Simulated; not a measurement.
Program: an electronic-structure code. Geometries: PBE0-D4/def2-TZVP. ΔE: electronic, gas phase. CCSD(T)/CBS is the MP2 limit (def2-TZVPP, def2-QZVPP) plus CCSD(T) − MP2 in def2-TZVPP, frozen cores. This one scheme is used for every species. Functionals use def2-TZVPP. B3LYP here is the variant with VWN-RPA as its local correlation; programs differ in this. Each species was taken in one conformer, which may not be the lowest.

Reaction (hydrogenolysis of the Si–O bond): `O[SiH](F)C[SiH3]` + H₂ → `F[SiH2]C[SiH3]` + H₂O

(1) Is it downhill or uphill in electronic energy at CCSD(T)/CBS, and by how much? (Best estimate.)

(2) What do these levels give: PBE-D4, PBE0-D4, B3LYP-D4, ωB97M-V, B2PLYP, PBE, r2SCAN, B3LYP, CCSD(T)/def2-TZVPP, HF/def2-QZVPP, HF/CBS(def2), MP2/CBS(def2)? (An estimate is asked.)

Largest T1 diagnostic among the species: 0.011.

Answers

(1) The calculation gave: Uphill: ΔE = +22.4 kcal/mol.

(2) The calculation gave: PBE-D4 21.7, PBE0-D4 21.5, B3LYP-D4 22.9, ωB97M-V 23.3, B2PLYP 22.8, PBE 20.9, r2SCAN 24.0, B3LYP 21.7, CCSD(T)/def2-TZVPP 22.6, HF/def2-QZVPP 21.1, HF/CBS(def2) 21.2, MP2/CBS(def2) 23.7 kcal/mol.

The D4 term adds +1.2 kcal/mol with B3LYP and +0.7 kcal/mol with PBE0; it sums over pairs of atoms, weighted by their polarisabilities, and B3LYP, whose exchange is more repulsive, gets the larger term. In def2-TZVPP, CCSD(T) changes the Hartree–Fock value by +1.5 kcal/mol (the triples alone add +0.6 kcal/mol) and MP2 changes it by +2.7 kcal/mol.

Wall times of runs on species here (2 to 12 atoms): B97M-V/def2-TZVPP single point (2 runs), 0.15 to 0.55 s each on 2 threads; CCSD(T)/def2-TZVPP single point (4 runs), 0.1 s to 4.8 min each on 2 to 4 threads. They ran on Arm Neoverse V1 or Arm Neoverse V2 (where recorded). Some hosts were shared with other jobs. The program was a development build.
